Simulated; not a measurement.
Correlation energies from several functionals, in hartree. Species: Rn [Rn]; Ag [Kr] 4d10 5s1; Mg2+ [Ne]; Yb [Xe] 4f14 6s2. All-electron calculation, non-relativistic Kohn-Sham, exchange-only B88, spin-polarised, spherical densities, point nucleus. Program: a radial shooting solver on a logarithmic mesh with Libxc functionals. Every spin shell is full or empty, so the densities are truly spherical. Functionals are evaluated on that one density, not self-consistently.

functional,Rn,Ag,Mg2+,Yb
PW92,-8.9890,-4.4387,-0.81735,-7.1073
VWN5,-9.0245,-4.4584,-0.82153,-7.1369
PZ,-8.9994,-4.4362,-0.81437,-7.1109
Wigner,-4.6449,-2.4899,-0.52797,-3.7641
Chachiyo,-8.8924,-4.3785,-0.80201,-7.0254
PBE,-5.3203,-2.4696,-0.37330,-4.1245
PBEsol,-5.9495,-2.7974,-0.43965,-4.6328
P86,-5.9799,-2.7989,-0.41740,-4.6508
PW91,-5.7032,-2.6676,-0.41123,-4.4324
AM05,-8.4785,-4.1302,-0.73677,-6.6740
OP (B88),-4.5769,-2.2924,-0.41197,-3.6456
TPSS,-5.3181,-2.4705,-0.37665,-4.1251
SCAN,-5.3439,-2.4741,-0.36458,-4.1954
r2SCAN,-5.3641,-2.4881,-0.36755,-4.2140
B95,-6.6035,-2.9925,-0.43432,-5.1130

Cost: 4 timed runs behind this took 0.15 to 0.45 s of wall time each, on one thread (processor not recorded).
